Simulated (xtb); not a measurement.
C2H8FNSi, SMILES F[SiH2][C@H](N)C. All values are semi-empirical tight-binding results from xtb (GFN2-xTB unless named), good for trends rather than for accurate numbers. Geometry optimised at GFN2-xTB. The structure was generated by enumeration; whether it is a known compound was not checked. One conformer was computed; it need not be the lowest.

Optimised geometry:

```xyz
13

C      1.5400     1.1926     0.8119
C      0.8676     0.0074     0.1259
N      0.7878    -1.1006     1.0798
Si    -0.9188     0.4045    -0.4196
F     -1.4494    -0.9018    -1.2087
H      0.9913     1.4607     1.7106
H      2.5606     0.9403     1.0992
H      1.5714     2.0526     0.1482
H      1.4807    -0.2584    -0.7567
H      0.4185    -1.9295     0.6280
H      1.7104    -1.3301     1.4378
H     -1.8141     0.5521     0.7129
H     -0.9725     1.4691    -1.4129
```

The orbital gap is 4.68 eV and the dipole moment is 1.79 D. The zero-point energy comes out as 62.7 kcal/mol. The G − E(el) at 298.15 K (modified RRHO) is 43.1 kcal/mol. The static polarisability (D4 model) is 65.8 bohr³ and the solvation energy, GFN2-xTB/ALPB(water) is -1.9 kcal/mol. The solvation energy, GFN2-xTB/ALPB(octanol) is -3.6 kcal/mol.

Give the atomic charges and the Wiberg bond orders between heavy atoms. (An estimate is asked for; the answer gives what the named calculation found.)

charges (e) C1 -0.11, C2 -0.04, N3 -0.35, Si4 0.54, F5 -0.28, H6 0.04, H7 0.03, H8 0.03, H9 -0.01, H10 0.14, H11 0.13, H12 -0.05, H13 -0.07. Bond orders C1–C2 1.03, C2–N3 1.02, C2–Si4 0.85, Si4–F5 1.08.
